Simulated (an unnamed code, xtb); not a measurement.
One start, two levels: CrO2F2, start shape: tetrahedral.

```xyz
5

Cr     0.0036     0.0261    -0.0041
O      0.5781     1.2439     1.2777
O     -0.2804     0.9097    -1.6149
F     -1.6819    -0.8121     0.5930
F      1.3805    -1.3677    -0.2517
```
Charge 0, spin multiplicity 1.

With GFN2-xTB in xtb 6.7.1 the first stationary point (minimum) lies 3.21 eV below the start; the intended bonds are there, in a shape that is tetrahedral; point group C2v.

Problem. What does PBE0-D3(BJ)/def2-TZVP, restricted (unnamed code) give from the same start?

Solution. The same connectivity: the first stationary point (minimum) lies 5.70 eV below the start; the intended bonds are there, in a shape that is tetrahedral; point group C2v.
Bonds (Å): Cr1–O2 1.535, Cr1–O3 1.535, Cr1–F4 1.699, Cr1–F5 1.699; angles (°): O2–Cr1–O3 108.3, O2–Cr1–F4 109.7, O2–Cr1–F5 109.7, O3–Cr1–F4 109.7, O3–Cr1–F5 109.7, F4–Cr1–F5 109.8.  Bonds are judged by distance (1.2 times the sum of covalent radii, 1.32 for bridging hydrogen, 1.5 where pieces are held stiffly; atoms across a flat four-ring of two O, N, S or halogen bridges, and doubly bridged s-block atoms, are not joined).
